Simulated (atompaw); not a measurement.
**Logarithmic derivatives: lanthanum, PAW (atompaw)**

```
Element                 : lanthanum (La)
Generator               : atompaw 4.2.0.5
Type                    : PAW
Functional              : PBE
Relativity              : scalar-relativistic
Frozen core             : [Kr] 4d10
Valence charge          : 11
Reference configuration : 4f0 5s2 5p6 5d1 6s2 6p0
Partial waves           : 5s (bound): rc 2.15 bohr; 6s (bound): rc 2.25 bohr; 5p (bound): rc 2.65 bohr; 6p (bound, empty): rc 3.00 bohr; 5d (bound): rc 3.00 bohr; 5d channel at 2.5 Ry: rc 3.00 bohr; 4f (bound, empty): rc 1.25 bohr; 4f channel at 4.45 Ry: rc 1.25 bohr
Local potential         : troulliermartins scheme with l = 4 at 0 Ry, radius 2.60 bohr
Core correction         : smooth core density matched at 2.95 bohr
Augmentation charge     : besselshape compensation charge, radius 2.45 bohr; PAW radius 3.00 bohr; waves and projectors: custom polynom vanderbiltortho
```

The phase is arctan(r·u′/u) with u = r·R(r), unwrapped; energies in Ry, scanned from -5 to 5 Ry. A pole is an energy at which the radial function vanishes at the test radius. The pseudo phase is shifted by a multiple of π to meet the all-electron one at the reference energy, and phase errors are pseudo minus all-electron; the curves can meet again beyond the range given. Levels narrower than the energy grid can be missing from the lists of poles.

**Question.** For each channel, where are the poles, and over which energies does the pseudopotential scatter like the atom?

**Answer.**

```json
{"channel": "s", "radius (bohr)": "3.00", "reference energy (Ry)": "-0.27", "poles, all-electron": "-2.76, 2.94", "poles, pseudo": "-2.76, 2.91", "unbroken range about the reference energy with phases within 0.05 rad": "below 4.8", "phase error 1 Ry above the reference energy (rad)": "-0.000"}
{"channel": "p", "radius (bohr)": "3.00", "reference energy (Ry)": "-0.10", "poles, all-electron": "-1.40, 4.16", "poles, pseudo": "-1.40, 3.26", "unbroken range about the reference energy with phases within 0.05 rad": "below 1.0", "phase error 1 Ry above the reference energy (rad)": "-0.023"}
{"channel": "d", "radius (bohr)": "3.00", "reference energy (Ry)": "-0.23", "poles, all-electron": "0.64", "poles, pseudo": "0.64", "unbroken range about the reference energy with phases within 0.05 rad": "the whole range", "phase error 1 Ry above the reference energy (rad)": "-0.000"}
{"channel": "f", "radius (bohr)": "3.00", "reference energy (Ry)": "-0.32", "poles, all-electron": "-0.25, 3.25", "poles, pseudo": "-0.25, 3.28", "unbroken range about the reference energy with phases within 0.05 rad": "below 1.0", "phase error 1 Ry above the reference energy (rad)": "+0.018"}
```

Phases in the p channel:

```json
{"E (Ry)": "-5.00", "all-electron": "1.405", "pseudo": "1.405"}
{"E (Ry)": "-4.52", "all-electron": "1.394", "pseudo": "1.393"}
{"E (Ry)": "-4.04", "all-electron": "1.379", "pseudo": "1.378"}
{"E (Ry)": "-3.56", "all-electron": "1.359", "pseudo": "1.358"}
{"E (Ry)": "-3.08", "all-electron": "1.328", "pseudo": "1.327"}
{"E (Ry)": "-2.60", "all-electron": "1.270", "pseudo": "1.269"}
{"E (Ry)": "-2.12", "all-electron": "1.077", "pseudo": "1.076"}
{"E (Ry)": "-1.64", "all-electron": "-1.276", "pseudo": "-1.276"}
{"E (Ry)": "-1.16", "all-electron": "-1.670", "pseudo": "-1.670"}
{"E (Ry)": "-0.68", "all-electron": "-1.771", "pseudo": "-1.772"}
{"E (Ry)": "-0.20", "all-electron": "-1.860", "pseudo": "-1.860"}
{"E (Ry)": "0.28", "all-electron": "-1.993", "pseudo": "-1.993"}
{"E (Ry)": "0.76", "all-electron": "-2.289", "pseudo": "-2.300"}
{"E (Ry)": "1.24", "all-electron": "-3.189", "pseudo": "-3.281"}
{"E (Ry)": "1.72", "all-electron": "-4.121", "pseudo": "-4.202"}
{"E (Ry)": "2.20", "all-electron": "-4.426", "pseudo": "-4.488"}
{"E (Ry)": "2.68", "all-electron": "-4.554", "pseudo": "-4.615"}
{"E (Ry)": "3.16", "all-electron": "-4.625", "pseudo": "-4.697"}
{"E (Ry)": "3.64", "all-electron": "-4.673", "pseudo": "-4.773"}
{"E (Ry)": "4.12", "all-electron": "-4.710", "pseudo": "-4.878"}
{"E (Ry)": "4.60", "all-electron": "-4.741", "pseudo": "-5.168"}
```

Timing: the atompaw run behind this took 8.4 s of wall time on one thread (processor not recorded).
